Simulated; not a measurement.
Program: an electronic-structure code.

Input file:

```yaml
crystal:
  periodic: [false, false, false]
  atoms:
    - { symbol: Sn, position_ang: [0.034438, -0.058967, 0.022198] }
    - { symbol: C, position_ang: [-0.004985, 0.005846, 2.146506] }
    - { symbol: H, position_ang: [-1.017704, -0.259509, 2.508669] }
    - { symbol: H, position_ang: [0.735729, -0.710228, 2.557101] }
    - { symbol: H, position_ang: [0.24931, 1.03173, 2.479108] }
    - { symbol: H, position_ang: [1.622608, 0.058365, -0.624158] }
    - { symbol: Cl, position_ang: [-1.100085, 1.869326, -0.705987] }
    - { symbol: H, position_ang: [-0.83311, -1.389763, -0.633237] }
basis:
  gaussian: { orbitals: def2-SVP }
hamiltonian:
  xc: lda
md:
  timestep: 0.5
  n_steps: 25
  ensemble: nvt_nose_hoover
  temperature: 30000.0
  initial_velocities: maxwell_boltzmann
  seed: 648213
  nose_hoover: { tau: 20.0, chain_length: 5 }
```

Launched with:

```bash
$ dft run input.yaml --threads 1 --pin off --max-ram 2048MiB --backend cpu --events-out ev --progress --plain --runs-dir out
```

Problem. Is this a sound run?

Solution. The starting temperature is far beyond what bonds survive. The program accepted the input, but its numbers aren't properties of this system. All steps were run.

```
md step     0: t =     0.00 fs  T = 30000.0 K  F+E_penalty+E_count = -19407.56096136 eV  E_kin = 23.266800 eV  conserved = -19384.29416155 eV  (25 SCF iters)
md step     1: t =     0.50 fs  T = 29041.1 K  F+E_penalty+E_count = -19406.84590051 eV  E_kin = 22.523105 eV  conserved = -19384.32290837 eV  (27 SCF iters)
md step     2: t =     1.00 fs  T = 26301.6 K  F+E_penalty+E_count = -19404.66597565 eV  E_kin = 20.398464 eV  conserved = -19384.26876301 eV  (26 SCF iters)
md step     3: t =     1.50 fs  T = 23216.4 K  F+E_penalty+E_count = -19402.10535952 eV  E_kin = 18.005746 eV  conserved = -19384.10483726 eV  (26 SCF iters)
md step     4: t =     2.00 fs  T = 22361.5 K  F+E_penalty+E_count = -19401.43004772 eV  E_kin = 17.342660 eV  conserved = -19384.10110580 eV  (27 SCF iters)
md step     5: t =     2.50 fs  T = 23835.3 K  F+E_penalty+E_count = -19402.71415249 eV  E_kin = 18.485677 eV  conserved = -19384.25638312 eV  (27 SCF iters)
md step     6: t =     3.00 fs  T = 25223.2 K  F+E_penalty+E_count = -19403.82137198 eV  E_kin = 19.562097 eV  conserved = -19384.30718982 eV  (28 SCF iters)
md step     7: t =     3.50 fs  T = 25161.7 K  F+E_penalty+E_count = -19403.71431981 eV  E_kin = 19.514415 eV  conserved = -19384.27245660 eV  (30 SCF iters)
md step     8: t =     4.00 fs  T = 23874.6 K  F+E_penalty+E_count = -19402.64163063 eV  E_kin = 18.516172 eV  conserved = -19384.22602946 eV  (30 SCF iters)
md step     9: t =     4.50 fs  T = 22037.3 K  F+E_penalty+E_count = -19401.15189371 eV  E_kin = 17.091232 eV  conserved = -19384.19217892 eV  (36 SCF iters)
md step    10: t =     5.00 fs  T = 20190.3 K  F+E_penalty+E_count = -19399.66761004 eV  E_kin = 15.658800 eV  conserved = -19384.17438290 eV  (37 SCF iters)
md step    11: t =     5.50 fs  T = 18620.5 K  F+E_penalty+E_count = -19398.40842943 eV  E_kin = 14.441335 eV  conserved = -19384.17030857 eV  (38 SCF iters)
md step    12: t =     6.00 fs  T = 17411.2 K  F+E_penalty+E_count = -19397.43031004 eV  E_kin = 13.503407 eV  conserved = -19384.17193250 eV  (40 SCF iters)
md step    13: t =     6.50 fs  T = 16541.0 K  F+E_penalty+E_count = -19396.71425766 eV  E_kin = 12.828568 eV  conserved = -19384.17734038 eV  (40 SCF iters)
md step    14: t =     7.00 fs  T = 15932.7 K  F+E_penalty+E_count = -19396.19682358 eV  E_kin = 12.356739 eV  conserved = -19384.18377872 eV  (41 SCF iters)
md step    15: t =     7.50 fs  T = 15492.5 K  F+E_penalty+E_count = -19395.80076116 eV  E_kin = 12.015387 eV  conserved = -19384.18705087 eV  (53 SCF iters)
md step    16: t =     8.00 fs  T = 15155.9 K  F+E_penalty+E_count = -19395.47717833 eV  E_kin = 11.754342 eV  conserved = -19384.18881601 eV  (34 SCF iters)
md step    17: t =     8.50 fs  T = 14884.5 K  F+E_penalty+E_count = -19395.19688460 eV  E_kin = 11.543835 eV  conserved = -19384.18993313 eV  (34 SCF iters)
md step    18: t =     9.00 fs  T = 14652.9 K  F+E_penalty+E_count = -19394.94019395 eV  E_kin = 11.364195 eV  conserved = -19384.19059420 eV  (35 SCF iters)
md step    19: t =     9.50 fs  T = 14444.5 K  F+E_penalty+E_count = -19394.69412439 eV  E_kin = 11.202579 eV  conserved = -19384.19080763 eV  (35 SCF iters)
md step    20: t =    10.00 fs  T = 14250.8 K  F+E_penalty+E_count = -19394.45191865 eV  E_kin = 11.052389 eV  conserved = -19384.19052136 eV  (35 SCF iters)
md step    21: t =    10.50 fs  T = 14071.5 K  F+E_penalty+E_count = -19394.21313709 eV  E_kin = 10.913274 eV  conserved = -19384.18974470 eV  (36 SCF iters)
md step    22: t =    11.00 fs  T = 13912.9 K  F+E_penalty+E_count = -19393.98297408 eV  E_kin = 10.790327 eV  conserved = -19384.18871767 eV  (37 SCF iters)
md step    23: t =    11.50 fs  T = 13784.3 K  F+E_penalty+E_count = -19393.76885718 eV  E_kin = 10.690545 eV  conserved = -19384.18809109 eV  (38 SCF iters)
md step    24: t =    12.00 fs  T = 13687.3 K  F+E_penalty+E_count = -19393.57276896 eV  E_kin = 10.615354 eV  conserved = -19384.18871822 eV  (38 SCF iters)
md step    25: t =    12.50 fs  T = 13606.5 K  F+E_penalty+E_count = -19393.38228552 eV  E_kin = 10.552637 eV  conserved = -19384.19056376 eV  (141 SCF iters)
Total energy: -19393.38232488 eV, -712.6936551325 hartree
Atom 0 at     0.033741    -0.024244    -0.017928 Å, force     0.086346    -0.829271     1.160163 eV/Å
Atom 1 at     0.372491    -0.357337     2.351017 Å, force     0.200379    -0.486310     2.251396 eV/Å
Atom 2 at    -0.621886    -1.897311     0.947388 Å, force    -0.134275     1.584418     0.374157 eV/Å
Atom 3 at     0.962142    -0.486186     3.785998 Å, force    -1.103309    -0.046799    -2.012172 eV/Å
Atom 4 at    -1.052179     1.667857     2.798956 Å, force     0.505472    -1.314186    -0.529961 eV/Å
Atom 5 at     1.480787    -1.118087     3.170075 Å, force    -0.016940     1.006091    -1.060892 eV/Å
Atom 6 at    -1.157979     1.910828    -0.812125 Å, force    -0.020365    -0.165177     0.150379 eV/Å
Atom 7 at    -2.391806    -0.656953     1.606428 Å, force     0.482691     0.251233    -0.333069 eV/Å
Dipole moment:     0.611155    -0.329889     0.123913 e Å
```

Time and hardware: the LDA/def2-SVP dynamics run behind this (8 atoms in its input) took 35 s (wall time) on one thread of Arm Neoverse V2, with a peak memory of 0.11 GiB. The host was shared, so the time is rough. The program was a development build.
